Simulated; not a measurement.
Ra XXXV, configuration [Kr] 4d10 4f8 (the NIST ground configuration). Calculated with a radial shooting solver on a logarithmic mesh with Libxc functionals: non-relativistic Kohn-Sham, LB94 model potential, spin-polarised, spherical densities, point nucleus; open shells are filled with parallel spins first (spin-orbit coupling, left out, can overturn this in heavy ions); relativity is left out, which matters for an element this heavy.

Unscreened Slater integrals over Kohn-Sham orbitals (eV). They are taken over the spin-up orbitals. Empty in this configuration: 5s.

integral    value
F0(4f,4f)  72.184
F2(4f,4f)  38.127
F4(4f,4f)  24.847
F6(4f,4f)  18.167
F0(4f,4d)  68.859
F2(4f,4d)  34.328
F4(4f,4d)  22.257
G1(4f,4d)  35.818
G3(4f,4d)  24.453
G5(4f,4d)  17.885
F0(4f,4p)  67.952
F2(4f,4p)  33.989
G2(4f,4p)  26.518
G4(4f,4p)  19.478
F0(4f,5s)  44.315
G3(4f,5s)  4.1282
F0(4d,4d)  67.004
F2(4d,4d)  34.346
F4(4d,4d)  23.310
F0(4d,4p)  66.174
F2(4d,4p)  34.110
G1(4d,4p)  41.899
G3(4d,4p)  26.928
F0(4d,5s)  43.790
G2(4d,5s)  4.4979
F0(4p,4p)  65.564
F2(4p,4p)  34.456
F0(4p,5s)  43.600
G1(4p,5s)  4.3399
F0(5s,5s)  36.319

Derived for the open shells (J is the average intra-shell exchange parameter used in DFT+U). 4f: F4/F2 = 0.652, F6/F2 = 0.476, J = (286 F2 + 195 F4 + 250 F6)/6435 = 3.153 eV.

The calculation behind this took 0.29 s of wall time on one thread (processor not recorded).
